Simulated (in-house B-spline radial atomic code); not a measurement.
Hs⁺. Computed with a B-spline radial atomic code. Model: all-electron spherical atom, spin shells full or empty, radial basis limit, no spin-orbit coupling, Breit or QED, empty-state partial waves extrapolated as (l+1/2)^-4, RPA, G0W0 and static COHSEX of the highest shell as one setting changes (uncorrelated shells keep exact exchange).

Without the two-electron picture change, core correlation of heavy ions comes too large.

Given: element Hs; charge 1; filled core Rn; hamiltonian one-electron scalar X2C; mean-field start Hartree-Fock; highest l of empty states 9; nuclear rms radius 5.9666 fm; highest mean-field shell 7s down.

Shell: 5f 7 7, 6d 5 0, 7s 1 1 (electrons up and down).

| natural log step of frequency grid | RPA correlation energy (hartree) | G0W0 level (eV) | G0W0 minus most complete (meV) | RPA minus most complete (millihartree) | linearised minus solved G0W0 (meV) |
| --- | --- | --- | --- | --- | --- |
| 0.25 | -9.8048 | -17.499 | 0 | 0 | 0.3 |
| 0.4 | -9.8048 | -17.499 | 0 | 0 | 0.3 |
| 0.6 | ? | ? | ? | ? | ? |
| 0.9 | ? | ? | ? | ? | ? |
| 1.3 | -9.8055 | -17.5 | -0.1 | -0.7 | 0.4 |
| 1.8 | -9.833 | -17.493 | 6.7 | -28.2 | 0.4 |
| 2.5 | -9.6981 | -17.46 | 39.5 | 106.7 | 0.4 |
| 3.5 | -9.5853 | -17.461 | 38.7 | 219.5 | 2.9 |

What follows for natural log step of frequency grid = 0.6?

RPA correlation energy -9.8048 hartree; G0W0 level -17.499 eV; G0W0 minus most complete 0 meV; RPA minus most complete 0 millihartree; linearised minus solved G0W0 0.3 meV.

What follows for natural log step of frequency grid = 0.9?

RPA correlation energy -9.8049 hartree; G0W0 level -17.499 eV; G0W0 minus most complete 0 meV; RPA minus most complete -0.1 millihartree; linearised minus solved G0W0 0.3 meV.

Timing: 8 timed runs behind this took 3.8 to 18 s of wall time each (median 6.4 s), on one thread of Arm Neoverse V2. The hosts were shared with other jobs, which can slow a run.
